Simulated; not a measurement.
Input:

Input:
```yaml
crystal:
  periodic: [false, false, false]
  atoms:
    - {symbol: Cl, position_ang: [-0.00000000, -0.00000000, -1.35630350]}
    - {symbol: Ge, position_ang: [0.00000000, 0.00000000, 0.72053623]}
basis:
  gaussian:
    orbitals: def2-TZVPD
hamiltonian:
  xc: {name: PBE0}
total_charge: 1
output: {forces: true}
```

Task: Predict the final energy.

Result: -2536.53465 Eh (PBE0/def2-TZVPD). The basis has 100 functions.
